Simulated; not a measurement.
A set of 12 reactions (group exchange), with CCSD(T)/CBS values in kJ/mol:

```tsv
reaction	ΔE
`O[SiH2][SiH2][GeH3]` + `[SiH3]Br` → `O[SiH2][SiH2]Br` + `[SiH3][GeH3]`	2.9
`CC[Si]CC` + `C[O][SnH3]` → `CC[O][SnH3]` + `CC[Si]C`	-28.6
`N[SiH2]CO` + `[SbH3]` → `OC[SiH2][SbH2]` + NH₃	8.6
`O[SiH](F)[TeH]` + `C=NCF` → `C=N[SiH](O)F` + `FC[TeH]`	19.7
`O[SiH2]C[AsH2]` + CH₃OH → `OCC[AsH2]` + `O[SiH3]`	44.1
`[SH][GaH2]` + `ClC1=NCC1` → `[SH][GaH][Cl]` + `C1=NCC1`	-157.8
`F[CH]1[SiH2][GeH2]1` + `CSCN` → `N[Si@H]1[GeH2][C@@H]1F` + `CSC`	-116.2
`[CH3][AlH][S]C` + `COCF` → `C[S][AlH2]` + `CCOCF`	31.2
`O=C[NH][GeH3]` + `FC/C=N\[SiH3]` → `[SiH3]/N=[CH]\[GeH3]` + `O=CNCF`	55.7
`[CH3][Ge]([OH])([OH])[F]` + `[GeH3][I]` → `[CH3][Ge]([OH])([OH])[GeH3]` + `FI`	303.2
`[BH2][GeH2][Br]` + `C/C=C\F` → `B/C(C)=C/F` + `[GeH3][Br]`	-44.9
`C[O][GeH3]` + `F[SiH](F)F` → `F[Si](F)(F)[GeH3]` + CH₃OH	16.3
```

Gas-phase electronic energies from the program, PBE0-D4/def2-TZVP geometries. CBS: MP2 limit from def2 TZ/QZ plus the TZ coupled-cluster correction, frozen cores. This one scheme is used for every species. Double bonds are as drawn, so ΔE can hold a change between cis and trans. Functionals use def2-TZVPP. def2 core potentials past Kr. For As, Br, Ga, Ge, I, Sb, Sn, Te outer-core shells are correlated without core-valence functions, which leaves a few kJ/mol of doubt a bond. Scalar relativity is left out up to krypton. One conformer a species, not always the lowest.

(1) Give the mean, mean absolute and largest difference (level minus CCSD(T)/CBS, kJ/mol) for: ωB97X-V, ωB97M-V, B2PLYP, PBE, r2SCAN, PBE0, HF/def2-TZVPP, SCS-MP2/def2-TZVPP, CCSD/def2-TZVPP, CCSD(T)/def2-TZVPP, HF/def2-QZVPP, MP2/def2-QZVPP, SCS-MP2/def2-QZVPP, CCSD/CBS(def2). (An estimate is asked.)

The largest T1 diagnostic in the set is 0.015, for `O=C[NH][GeH3]` (customary mark 0.02).

CCSD(T)/CBS is a level of theory with its own doubt, and the functionals carry their triple-zeta basis error, so these figures describe this set and don't rank the functionals.

Answers

(1) The calculation gave: 
```
             level  mean  mean absolute  largest
           ωB97X-V   1.5            3.2     10.0
           ωB97M-V   0.9            2.5     10.6
            B2PLYP   1.0            2.8     10.1
               PBE  -1.9            8.9    -24.2
            r2SCAN   1.1            4.0      9.6
              PBE0   0.2            4.4    -12.7
     HF/def2-TZVPP   5.1           12.6     50.0
SCS-MP2/def2-TZVPP   3.3            5.6     19.3
   CCSD/def2-TZVPP   2.4            3.8     14.2
CCSD(T)/def2-TZVPP   2.0            2.8      8.7
     HF/def2-QZVPP   4.5           12.5     44.1
    MP2/def2-QZVPP   2.4            4.7     21.4
SCS-MP2/def2-QZVPP   2.1            4.5     13.8
    CCSD/CBS(def2)   0.5            2.0      5.5
```

Wall times of runs on species here (2 to 15 atoms): PBE0-D4/def2-TZVPP single point (47 runs), 0.35 to 13 s each on 2 to 4 threads, plus one NVIDIA H100 GPU for one of the runs; wB97M-V/def2-TZVPP single point (47 runs), 1.6 to 23 s each on 2 to 4 threads, plus one NVIDIA H100 GPU for one of the runs; MP2/def2-QZVPP single point (41 runs), 4.3 to 48 s each on 2 to 4 threads, plus one NVIDIA H100 GPU for one of the runs; PBE0-D4/def2-TZVP vibrational analysis (39 runs), 3.5 s to 5.1 min each on 2 to 4 threads. They ran on various AMD EPYC, Arm Neoverse and Intel Xeon processors (where recorded). Some hosts and some GPUs were shared, so the times are rough. The program was a development build.
